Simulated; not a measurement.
Reactions of C₄H₈O, SMILES `CC1OC1C`.

Gas-phase electronic energies from the program, PBE0-D4/def2-TZVP geometries. CCSD(T)/CBS adds triple-zeta CCSD(T) − MP2 to the extrapolated MP2 energy (def2 sets, frozen cores). This one scheme is used for every species. Functionals use def2-TZVPP. Each species was taken in one conformer, which may not be the lowest.

| reaction | PBE0-D4 (kJ/mol) |
| --- | --- |
| `C[C@@H]1O[C@H]1C` → `CC1COC1` | 23 |
| `C[C@@H]1O[C@H]1C` + `C[Si]S` → `C[Si]SC` + `CC1CO1` | 25 |
| `C[C@@H]1O[C@H]1C` + `FC1C=C1[SiH3]` → `CC1(F)C=C1[SiH3]` + `CC1CO1` | 2 |
| `C[C@@H]1O[C@H]1C` + `O=COCO` → `COCOC=O` + `CC1CO1` | 74 |
| `C[C@@H]1O[C@H]1C` + `COB(N)O` → `COB(N)OC` + `CC1CO1` | 75 |

Q: Give the CCSD(T)/CBS values in the same order. (Best estimate.)

A: the program gave: 21, 27, 1, 75, 77 kJ/mol.

Largest T1 diagnostic: 0.015, for `O=COCO`.

Wall times of runs on species here: PBE0-D4/def2-TZVP vibrational analysis (6 runs), 64 s to 4.2 min each. They ran on 2 to 8 threads of Arm Neoverse V1 or Intel Xeon Platinum 8259CL (where recorded). Some shared hosts; development build.
